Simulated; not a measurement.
The numbers below are computed, except where a source is named.
The astatine ion At+, configuration [Xe] 4f14 5d8 6s2 6p6 (not the ground configuration).

Code: a radial shooting solver on a logarithmic mesh with Libxc functionals. Model: scalar-relativistic Kohn-Sham, PBEsol, spin-polarised, spherical densities, point nucleus; open shells are filled with parallel spins first (spin-orbit coupling, left out, can overturn this in heavy ions).

Energy parts (hartree):
| part | energy |
|---|---|
| total | -22858.8715 |
| kinetic | 26132.2308 |
| electron-nucleus | -57238.3397 |
| Hartree | 8651.4677 |
| exchange-correlation | -404.2302 |

Orbitals (lengths in bohr, moments of r in powers of bohr; r(max) is where P^2 peaks):
orbital  occ.  eigenvalue (hartree)      <r>    r(max)
1s up       1             -3525.573  0.01528  0.009294
1s down     1             -3525.572  0.01528  0.009294
2s up       1             -639.8756  0.06429   0.05431
2s down     1             -639.8651  0.06429   0.05431
2p up       3             -544.2150  0.05884   0.04556
2p down     3             -544.2062  0.05884   0.04556
3s up       1             -156.7592   0.1659    0.1533
3s down     1             -156.7543   0.1659    0.1533
3p up       3             -129.6321   0.1685    0.1542
3p down     3             -129.6268   0.1685    0.1542
3d up       5             -103.2749   0.1528    0.1257
3d down     5             -103.2668   0.1528    0.1257
4s up       1             -37.55115   0.3632    0.3433
4s down     1             -37.54097   0.3632    0.3434
4p up       3             -28.66834   0.3885    0.3636
4p down     3             -28.65858   0.3885    0.3636
4d up       5             -18.79619   0.4064    0.3684
4d down     5             -18.78480   0.4063    0.3684
4f up       7              -7.99201   0.4174    0.3272
4f down     7              -7.97848   0.4170    0.3272
5s up       1              -7.66688   0.7845    0.7346
5s down     1              -7.61261   0.7834    0.7336
5p up       3              -5.07625   0.8857    0.8165
5p down     3              -5.01409   0.8851    0.8153
5d up       5              -2.17023    1.084    0.9517
5d down     3              -2.10757    1.088    0.9510
6s up       1              -1.19358    1.820     1.641
6s down     1              -1.17100    1.836     1.652
6p up       3              -0.63061    2.289     1.996
6p down     3              -0.62083    2.311     2.012

The highest occupied level is 6p down at -16.894 eV. The density falls to 0.001 e/bohr^3 at r = 4.27 bohr. Spin moment in Bohr magnetons: 2. Summed over all electrons, <r^2> = 67.44 bohr^2, which gives a Langevin (diamagnetic) susceptibility term of -53.4 x 10^-6 cm^3/mol.

Cost: the run behind this took 0.36 s (wall time) on one thread (processor not recorded).
